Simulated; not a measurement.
A made-up structure of CH5B2O (charge +1), singlet:

B1  (-0.807, 1.186, -1.119)
B2  (0.035, 0.130, -0.163)
C3  (0.778, -1.114, 0.276)
O4  (0.384, 0.020, 1.246)
H5  (0.016, 1.098, -0.785)
H6  (-1.973, 1.029, -1.306)
H7  (0.224, -2.030, 0.462)
H8  (1.861, -1.193, 0.280)
H9  (-0.266, -0.124, 1.957)
(Å)

It is relaxed with PBE-D4/def2-SVP and then PBE0-D4/def2-TZVP. Atoms count as bonded within 1.22 times the sum of their covalent radii (H–H: 0.88 Å). The end point is not checked to be a true minimum.

(1) Does its bonding change? (Judge from chemistry; the calculation decides.)

Results:

(1) By the calculation: Yes. Formed: none; broken: B2–H5.

Where it ends: The first stage lowers the energy by 5.68 eV in 23 steps. It ends as CH₅B₂O ([BH2][B]1[CH2][OH]1), total charge +1:
```xyz
9
angstrom
B -0.7275 1.0992 -1.0348
B 0.0699 0.0199 -0.0674
C 0.7763 -1.2427 0.3809
O 0.3834 -0.1074 1.3492
H -0.1269 2.0007 -1.5304
H -1.8925 0.9679 -1.2478
H 0.1978 -2.1484 0.5456
H 1.8560 -1.3454 0.4090
H -0.2846 -0.2422 2.0450
```

Labels in which every atom is bracketed show which atoms are joined, not bond orders.

For scale, one of the runs: PBE0-D4/def2-TZVP relaxation, 154 basis functions, launched by `dft run in.yaml --threads 2 --pin off --events-out ev --progress --plain --max-ram 4352MiB`. The run took about 15 s on 2 CPU threads of an Intel Xeon 6975P-C (shared host).
